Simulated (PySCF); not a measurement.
Intended: C$_{2}$H$_{10}$Ga$_{2}$O$_{2}$, singlet, at a GFN2-xTB geometry (such geometries of metal compounds can be far from the true shape) (in this run its highest filled SCF level lies above zero, a sign that the minimal basis is too small, so its values depend strongly on the basis), BLYP/STO-3G (PySCF).

Input for PySCF:
```python
from pyscf import gto, scf, dft

mol = gto.Mole()
mol.atom = '''
    Ga    1.46277704   -0.25689119   -0.02286225
    Ga   -1.46772919    0.28640224   -0.20417473
    O     0.21763087    1.25248104    0.03527047
    C     0.45917358    2.63707123    0.27971933
    H     1.34972456    2.74675217    0.90595294
    H     0.61718755    3.16656778   -0.66400551
    H    -0.40255524    3.07195260    0.79505032
    H     2.11469829   -0.48051900    1.35995838
    H     2.22821843   -0.29267559   -1.36260812
    O    -0.23089643   -1.22988886   -0.15459538
    C    -0.49277585   -2.63188593   -0.12324978
    H    -1.47069655   -2.80969659    0.33426539
    H    -0.49192127   -3.04031612   -1.13771159
    H     0.28025229   -3.13418361    0.46610250
    H    -2.31657865    0.34140993    1.08565313
    H    -2.03024358    0.49666626   -1.62596650
'''
mol.basis = 'sto-3g'
mol.verbose = 4
mol.build()

mf = dft.RKS(mol)
mf.func = 'blyp'
mf.kernel()
```

The log (banner, timings and long lists left out):

```
PySCF version 2.14.0

[INPUT] verbose = 4
[INPUT] num. atoms = 16
[INPUT] num. electrons = 100
[INPUT] charge = 0
[INPUT] spin (= nelec alpha-beta = 2S) = 0
[INPUT] symmetry False subgroup None
[INPUT] Mole.unit = angstrom
[INPUT] Symbol           X                Y                Z      unit          X                Y                Z       unit  Magmom
[...]
nuclear repulsion = 810.539704402356
number of shells = 38
number of NR pGTOs = 198
number of NR cGTOs = 66
basis = sto-3g
ecp = {}

******** <class 'pyscf.dft.rks.RKS'> ********
method = RKS
initial guess = minao
damping factor = 0
level_shift factor = 0
DIIS = <class 'pyscf.scf.diis.CDIIS'>
diis_start_cycle = 1
diis_space = 8
diis_damp = 0
SCF conv_tol = 1e-09
SCF conv_tol_grad = None
SCF max_cycles = 50
direct_scf = True
direct_scf_tol = 1e-13
XC library pyscf.dft.libxc version 7.1.2
    S. Lehtola, C. Steigemann, M. J. T. Oliveira, and M. A. L. Marques,  SoftwareX 7, 1–5 (2018)
XC functionals = LDA,VWN
    P. A. M. Dirac,  Math. Proc. Cambridge Philos. Soc. 26, 376 (1930)
    F. Bloch,  Z. Phys. 57, 545 (1929)
    S. H. Vosko, L. Wilk, and M. Nusair,  Can. J. Phys. 58, 1200 (1980)
radial grids:
    Treutler-Ahlrichs [JCP 102, 346 (1995); DOI:10.1063/1.469408] (M4) radial grids

becke partition: Becke, JCP 88, 2547 (1988); DOI:10.1063/1.454033
pruning grids: <function nwchem_prune>
grids dens level: 3
symmetrized grids: False
atomic radii adjust function: <function treutler_atomic_radii_adjust>
small_rho_cutoff = 0
<class 'pyscf.dft.rks.RKS'> does not have attributes  func
Set gradient conv threshold to 3.16228e-05
Initial guess from minao.
tot grids = 196288
init E= -4021.89126610538
[...]
cycle= 1 E= -4025.32266807215  delta_E= -3.43  |g|= 1.11  |ddm|= 4.63
[...]
cycle= 2 E= -3930.8639978533  delta_E= 94.5  |g|= 11.4  |ddm|= 18.2
[...]
cycle= 3 E= -4024.20133388905  delta_E= -93.3  |g|= 2.35  |ddm|= 17.6

WARN: HOMO 0.124880463027138 == LUMO 0.125162913680421

cycle= 4 E= -4021.3214033591  delta_E= 2.88  |g|= 3.73  |ddm|= 6.57
[...]
cycle= 5 E= -4021.72604896582  delta_E= -0.405  |g|= 3.15  |ddm|= 4.19
[...]
cycle= 6 E= -4023.42476172743  delta_E= -1.7  |g|= 3.38  |ddm|= 4.67
[...]
cycle= 7 E= -4020.56977394096  delta_E= 2.85  |g|= 4.14  |ddm|= 3.52

WARN: HOMO 0.106482494512857 == LUMO 0.107315271084054

cycle= 8 E= -4022.0999641494  delta_E= -1.53  |g|= 3.94  |ddm|= 5.19
[...]
cycle= 9 E= -4025.12830482692  delta_E= -3.03  |g|= 1.64  |ddm|= 3.57
[...]
cycle= 10 E= -4025.51640075991  delta_E= -0.388  |g|= 0.817  |ddm|= 3.79
[...]
cycle= 11 E= -4023.38493987913  delta_E= 2.13  |g|= 2.71  |ddm|= 4.43

WARN: HOMO 0.0809319220878965 == LUMO 0.0817917801730073

cycle= 12 E= -4023.70583024915  delta_E= -0.321  |g|= 2.06  |ddm|= 3.39
[...]
cycle= 13 E= -4022.52234685312  delta_E= 1.18  |g|= 3.29  |ddm|= 3.95
[...]
cycle= 14 E= -4023.71905800833  delta_E= -1.2  |g|= 2.12  |ddm|= 2.05
[...]
cycle= 15 E= -4025.8097473031  delta_E= -2.09  |g|= 0.429  |ddm|= 3.67
[...]
cycle= 16 E= -4023.7019720442  delta_E= 2.11  |g|= 2.34  |ddm|= 3.86
[...]
cycle= 17 E= -4025.02197412002  delta_E= -1.32  |g|= 1.79  |ddm|= 3.17
[...]
cycle= 18 E= -4025.53403396642  delta_E= -0.512  |g|= 1.03  |ddm|= 1.55
[...]
cycle= 19 E= -4023.84290079022  delta_E= 1.69  |g|= 2.03  |ddm|= 3.43
[...]
cycle= 20 E= -4025.82289308103  delta_E= -1.98  |g|= 0.316  |ddm|=  3.8
[...]
cycle= 21 E= -4025.77255024018  delta_E= 0.0503  |g|= 0.565  |ddm|= 1.79
[...]
cycle= 22 E= -4025.83280799484  delta_E= -0.0603  |g|= 0.327  |ddm|= 0.574
[...]
cycle= 23 E= -4023.96154195666  delta_E= 1.87  |g|= 1.93  |ddm|= 3.47
[...]
cycle= 24 E= -4025.85963066637  delta_E= -1.9  |g|= 0.175  |ddm|= 3.68
[...]
cycle= 25 E= -4025.87284141765  delta_E= -0.0132  |g|= 0.0209  |ddm|= 0.433
[...]
cycle= 26 E= -4025.8728208456  delta_E= 2.06e-05  |g|= 0.0122  |ddm|= 0.271
[...]
cycle= 27 E= -4025.87302715808  delta_E= -0.000206  |g|= 0.00529  |ddm|= 0.254
[...]
cycle= 28 E= -4025.87308045566  delta_E= -5.33e-05  |g|= 0.00204  |ddm|= 0.0796
[...]
cycle= 29 E= -4025.87308061996  delta_E= -1.64e-07  |g|= 0.00162  |ddm|= 0.0348
[...]
cycle= 30 E= -4025.87308361127  delta_E= -2.99e-06  |g|= 0.000603  |ddm|= 0.0198
[...]
cycle= 31 E= -4025.87308377717  delta_E= -1.66e-07  |g|= 0.000608  |ddm|= 0.00547
[...]
cycle= 32 E= -4025.87308392377  delta_E= -1.47e-07  |g|= 0.000137  |ddm|= 0.0019
[...]
cycle= 33 E= -4025.87308393305  delta_E= -9.28e-09  |g|= 2.96e-05  |ddm|= 0.000663
[...]
cycle= 34 E= -4025.87308393371  delta_E= -6.58e-10  |g|= 2.62e-06  |ddm|= 0.000244
[...]
Extra cycle  E= -4025.87308393348  delta_E= 2.25e-10  |g|= 2.39e-05  |ddm|= 6.45e-05
converged SCF energy = -4025.87308393348
```

Task: What went wrong, and how is it mended?

Result: The functional was set on a name that is no attribute, so the default LDA ran. The run ends without an error, but with the wrong result: -4025.87308 Eh against -4033.92960 Eh for the correct input (8.06 Eh). Signs: functional in use LDA,VWN in place of blyp. Mend: mf.xc.
```diff
 mf = dft.RKS(mol)
-mf.func = 'blyp'
+mf.xc = 'blyp'
 mf.kernel()
```
